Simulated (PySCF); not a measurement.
Ga(H)(OH)(OMe) (CH5GaO2), SMILES [GaH]([O]C)[OH]. Heavy atoms are numbered as in [GaH:1]([OH:3])[O:5][CH3:6]. Hydrogens are named by the atom that carries them.

Coordinates come from a PBE-D3(BJ)/def2-SVP optimisation. One conformer was computed; it need not be the lowest.

Method: PBE/def2-TZVP in PySCF.

ESP charges are fitted to the potential on shells at 1.4 to 2.0 van der Waals radii. Atomic charges (e), one atom of each kind:

```json
[
 {"atom": "Ga1 (GaH)", "meta-Löwdin": "0.73", "IAO": "0.86", "ESP fit": "0.74", "Löwdin": "0.16", "Mulliken": "0.43"},
 {"atom": "H on Ga1", "meta-Löwdin": "[?]", "IAO": "-0.12", "ESP fit": "-0.16", "Löwdin": "-0.08", "Mulliken": "-0.03"},
 {"atom": "O3 (OH)", "meta-Löwdin": "-0.68", "IAO": "-0.73", "ESP fit": "-0.65", "Löwdin": "-0.20", "Mulliken": "-0.51"},
 {"atom": "H on O3", "meta-Löwdin": "0.34", "IAO": "0.35", "ESP fit": "0.35", "Löwdin": "0.17", "Mulliken": "0.30"},
 {"atom": "O5", "meta-Löwdin": "[?]", "IAO": "-0.56", "ESP fit": "-0.45", "Löwdin": "0.01", "Mulliken": "-0.33"},
 {"atom": "C6 (CH3)", "meta-Löwdin": "-0.13", "IAO": "-0.21", "ESP fit": "0.02", "Löwdin": "-0.39", "Mulliken": "-0.22"},
 {"atom": "H on C6", "meta-Löwdin": "[?]", "IAO": "0.14", "ESP fit": "0.05", "Löwdin": "0.11", "Mulliken": "0.11"}
]
```

Question: Complete the blanks. (Estimate from the structure and the level; the computed values follow.)

Answer: 
- H on Ga1, meta-Löwdin: -0.05
- O5, meta-Löwdin: -0.53
- H on C6, meta-Löwdin: 0.11
